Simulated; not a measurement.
Consider the substitution at a C–Si bond: `O[SiH2]C=S` + `C[SiH](O)Cl` → `C[SiH](Cl)OC=S` + `O[SiH3]`.

Program: an electronic-structure code. Geometries: PBE0-D4/def2-TZVP. ΔE: electronic, gas phase. CBS: MP2 limit from def2 TZ/QZ plus the TZ coupled-cluster correction, frozen cores. Functionals use def2-TZVPP. One conformer a species, not always the lowest.

`O[SiH2]C=S`:

Z-matrix (Å, degrees):
```
Si
C 1 1.886
O 1 1.634 2 107.6
H 1 1.486 2 108.5 3 -120.9
H 1 1.486 2 108.4 3 120.9
S 2 1.614 1 120.1 3 -0.1
H 2 1.093 1 121.1 3 180.0
H 3 0.968 1 112.2 2 0.1
```

`C[SiH](O)Cl`:

Cartesian coordinates in Å:
```
C -0.228 0.662 -0.961
Si 0.172 -0.657 0.276
O -0.624 -0.478 1.694
Cl 2.211 -0.601 0.606
H 0.303 0.480 -1.898
H -1.302 0.673 -1.166
H 0.065 1.648 -0.593
H -0.171 -2.013 -0.197
H -0.426 0.287 2.237
```

`C[SiH](Cl)OC=S`:

```xyz
11

C     0.211   -0.878   -1.678
Si   -0.399    0.335   -0.438
Cl    0.486    2.169   -0.688
O     0.019   -0.263    1.061
C     0.127    0.373    2.224
S     0.343   -0.363    3.636
H    -0.049   -0.554   -2.688
H    -0.242   -1.856   -1.497
H     1.296   -0.979   -1.613
H    -1.861    0.555   -0.461
H     0.069    1.462    2.141
```

`O[SiH3]`:

Z-matrix (Å, degrees):
```
Si
O 1 1.648
H 1 1.489 2 111.7
H 1 1.489 2 111.7 3 120.9
H 1 1.481 2 105.9 3 -119.6
H 2 0.957 1 117.9 3 -60.5
```

| species | r2SCAN-D4 energy (Eh) |
| --- | --- |
| `O[SiH2]C=S` | -803.39507 |
| `C[SiH](O)Cl` | -866.10867 |
| `C[SiH](Cl)OC=S` | -1302.36016 |
| `O[SiH3]` | -367.13151 |

(1) Work out ΔE.

Largest T1 diagnostic among the species: 0.015.

## Answers

(1) ΔE = (-1302.36016) + (-367.13151) − (-803.39507) − (-866.10867) = 0.01207 Eh = +31.7 kJ/mol. CCSD(T)/CBS gives +46.0 kJ/mol.

From PBE to PBE0 (25 % exact exchange), in def2-TZVPP and without D4, ΔE moves by +3.5 kJ/mol. In def2-TZVPP, CCSD(T) changes the Hartree–Fock value by +11.3 kJ/mol (the triples alone add −0.7 kJ/mol) and MP2 changes it by +11.1 kJ/mol.

Wall-clock times of runs on species here (6 to 11 atoms): PBE0-D4/def2-TZVPP single point (4 runs), 1 to 4.2 s each on 2 to 4 threads; r2SCAN-D4/def2-TZVPP single point (4 runs), 2 to 7.5 s each on 2 to 4 threads; PBE0-D4/def2-TZVP relaxation (4 runs), 6 to 73 s each on 2 to 4 threads; CCSD(T)/def2-TZVPP single point (4 runs), 5.5 s to 3 min each on 2 to 4 threads; PBE0-D4/def2-TZVP vibrational analysis (3 runs), 22 s to 2.5 min each on 2 threads. They ran on Arm Neoverse V1 or Intel Xeon Platinum 8488C (where recorded). Some hosts were shared with other jobs. The program was a development build.
